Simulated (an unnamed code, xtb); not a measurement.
One start relaxed at several levels (xtb for GFN2-xTB, else the unnamed code in def2-TZVP; the unnamed code runs restricted): CH6F2Si2 (intended: SMILES F[SiH2][C@H](F)[SiH3]), every atom displaced at random, sigma 0.20 A.

```xyz
11

F     -0.0144     0.2387    -2.4125
Si    -1.0070     1.1316    -1.0155
C      0.6190     0.1828     0.5900
F      1.6609     0.7809    -0.0559
Si     0.4861    -1.4286     0.9450
H     -2.1560     0.8069    -0.6860
H     -0.4554     2.7676    -0.7888
H      0.0705     0.8423     1.4983
H      1.3192    -1.7250     1.4935
H     -1.2810    -1.8356     0.7800
H      0.7582    -1.7618    -0.3482
```
Charge 0, spin multiplicity 1.

Bonds are judged by distance (1.2 times the sum of covalent radii, 1.32 for bridging hydrogen, 1.5 where pieces are held stiffly; atoms across a flat four-ring of two O, N, S or halogen bridges, and doubly bridged s-block atoms, are not joined).

| level | first stationary point | lowering from it (kcal/mol) | final structure | point group | C–F bonds (Å) | C–Si bonds (Å) | F–Si bonds (Å) | lowest mode (cm⁻¹) | rough cost (core-s, shared machine) |
|---|---|---|---|---|---|---|---|---|---|
| GFN2-xTB | minimum | 0.0 | same bonds | C1 | 1.404 | 1.910 to 1.923 | 1.610 | 43 | - |
| PBE | minimum | 0.0 | same bonds | C1 | 1.427 | 1.891 to 1.912 | 1.619 | 55 | 300 |
| PBE0 | minimum | 0.0 | same bonds | C1 | 1.406 | 1.880 to 1.900 | 1.600 | 56 | 600 |

GFN2-xTB: Another start of this set ends 0.56 kcal/mol lower at this level (same bonds; that end against this one: another conformation, F–C–Si–F torsions 179° against 85°; C1).
